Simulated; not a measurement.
Computed with an electronic-structure code on PBE0-D4/def2-TZVP structures; ΔE is electronic, products minus reactants. CBS: MP2 limit from def2 TZ/QZ plus the TZ coupled-cluster correction, frozen cores. This one scheme is used for every species. DFT in def2-TZVPP. B3LYP here is the variant with VWN-RPA as its local correlation; programs differ in this. One conformer a species, not always the lowest.

Consider the ligand exchange at the Al–C bond: `B[CH]([AlH2])BN` + H₂S → `[AlH2][SH]` + `BCBN`.

CCSD(T)/CBS gives -15.6 kcal/mol.

Another level gave -16.4 kcal/mol. Which?
A. B3LYP-D4/def2-TZVPP
B. PBE-D4/def2-TZVPP
C. r2SCAN-D4/def2-TZVPP
D. MP2/def2-TZVPP

A. B3LYP-D4 -16.4, r2SCAN-D4 -13.9, MP2/def2-TZVPP -15.3, PBE-D4 -12.7 kcal/mol.

Largest T1 diagnostic among the species: 0.013.

From PBE to PBE0 (25 % exact exchange), in def2-TZVPP and without D4, ΔE moves by −1.0 kcal/mol. The D4 term adds +1.7 kcal/mol with B3LYP and +0.9 kcal/mol with PBE0; it sums over pairs of atoms, weighted by their polarisabilities, and B3LYP, whose exchange is more repulsive, gets the larger term. In def2-TZVPP, CCSD(T) changes the Hartree–Fock value by +8.8 kcal/mol (the triples alone add +1.3 kcal/mol) and MP2 changes it by +8.9 kcal/mol.

CCSD(T)/CBS has its own doubt, a few kJ/mol and more with outer-core shells, so smaller differences from it don't rank the levels.

Wall-clock times of runs on species here (3 to 13 atoms): PBE0-D4/def2-TZVPP single point (4 runs), 0.25 to 5.5 s each; CCSD(T)/def2-TZVPP single point (4 runs), 0.3 s to 3.6 min each. They ran on 2 to 4 threads of AMD EPYC 7R43 or Arm Neoverse V1 (where recorded). Some hosts were shared, and the program was a development build.
